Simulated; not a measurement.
The numbers below are computed, except where a source is named.
All-electron atom: the promethium ion Pm+ in [Kr] 4d10 4f5 5s1.75 5p6 6s1.25 (fractional occupations, a model configuration).

Level of theory: Dirac Kohn-Sham, PBEsol, spin-unpolarised, spherical densities, finite nucleus; open shells fill j = l - 1/2 first; Fermi nuclear charge, rms radius 4.962 fm (a radial shooting solver on a logarithmic mesh with Libxc functionals).

Energy parts (hartree):
part                       energy
total                 -10022.3966
kinetic                10835.3851
electron-nucleus      -24509.5441
Hartree                 3877.5949
exchange-correlation    -225.8325

Orbitals (lengths in bohr, moments of r in powers of bohr; <r^-3> diverges for s and p1/2):
| orbital | occ. | eigenvalue (hartree) | <r> | <r^-3> | <1/r> |
|---|---|---|---|---|---|
| 1s1/2 | 2 | -1652.330 | 0.02319 | - | 67.40 |
| 2s1/2 | 2 | -268.7607 | 0.09849 | - | 15.99 |
| 2p1/2 | 2 | -254.5705 | 0.08246 | - | 15.97 |
| 2p3/2 | 4 | -233.9959 | 0.08898 | 8406 | 14.29 |
| 3s1/2 | 2 | -58.79790 | 0.2603 | - | 5.800 |
| 3p1/2 | 2 | -52.70768 | 0.2499 | - | 5.716 |
| 3p3/2 | 4 | -48.57129 | 0.2625 | 1741 | 5.295 |
| 3d3/2 | 4 | -37.97133 | 0.2339 | 289.3 | 5.168 |
| 3d5/2 | 6 | -37.07449 | 0.2379 | 260.2 | 5.062 |
| 4s1/2 | 2 | -11.89338 | 0.5932 | - | 2.414 |
| 4p1/2 | 2 | -9.57679 | 0.6084 | - | 2.309 |
| 4p3/2 | 4 | -8.67275 | 0.6371 | 381.2 | 2.167 |
| 4d3/2 | 4 | -4.86072 | 0.6830 | 53.00 | 1.946 |
| 4d5/2 | 6 | -4.70016 | 0.6933 | 47.09 | 1.911 |
| 4f5/2 | 5 | -0.35426 | 1.030 | 5.659 | 1.320 |
| 4f7/2 | 0 | -0.33683 | 1.047 | 5.457 | 1.303 |
| 5s1/2 | 1.75 | -1.80444 | 1.437 | - | 0.9260 |
| 5p1/2 | 2 | -1.18170 | 1.618 | - | 0.8138 |
| 5p3/2 | 4 | -1.05892 | 1.709 | 51.12 | 0.7638 |
| 5d3/2 | 0 | -0.29732 | 2.716 | 2.999 | 0.4790 |
| 5d5/2 | 0 | -0.28849 | 2.776 | 2.607 | 0.4680 |
| 6s1/2 | 1.25 | -0.32002 | 3.881 | - | 0.3248 |
| 6p1/2 | 0 | -0.21122 | 4.741 | - | 0.2637 |
| 6p3/2 | 0 | -0.19899 | 4.951 | 5.202 | 0.2522 |

The highest occupied level is 6s1/2 at -8.708 eV. The configuration is held as typed, so some empty levels lie below it. Summed over all electrons, <r^2> = 61.96 bohr^2, which gives a Langevin (diamagnetic) susceptibility term of -49.1 x 10^-6 cm^3/mol. The electron density at the nucleus is 4.92e+05 e/bohr^3. The density falls to 0.001 e/bohr^3 at r = 4.71 bohr.

Timing: the calculation behind this took 0.19 s of wall time on one thread (processor not recorded).
